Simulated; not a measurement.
The numbers below are computed, except where a source is named.
Species: B+. Configuration: [He] 2s2. Level of theory: non-relativistic Kohn-Sham, r2SCAN, spin-polarised, spherical densities, point nucleus; meta-GGA in the generalised Kohn-Sham scheme (a radial shooting solver on a logarithmic mesh with Libxc functionals).

X-ray form factor f0, the Fourier transform of the density (f0(0) = 4):

sin(theta)/lambda (1/angstrom),f0 (electrons)
0.05,3.861
0.1,3.496
0.15,3.032
0.2,2.586
0.25,2.227
0.3,1.968
0.4,1.674
0.5,1.521
0.6,1.401
0.8,1.153
1,0.907
1.25,0.651
1.5,0.461
2,0.236

Run time: the run behind this took 0.08 s of wall time on one thread (processor not recorded).
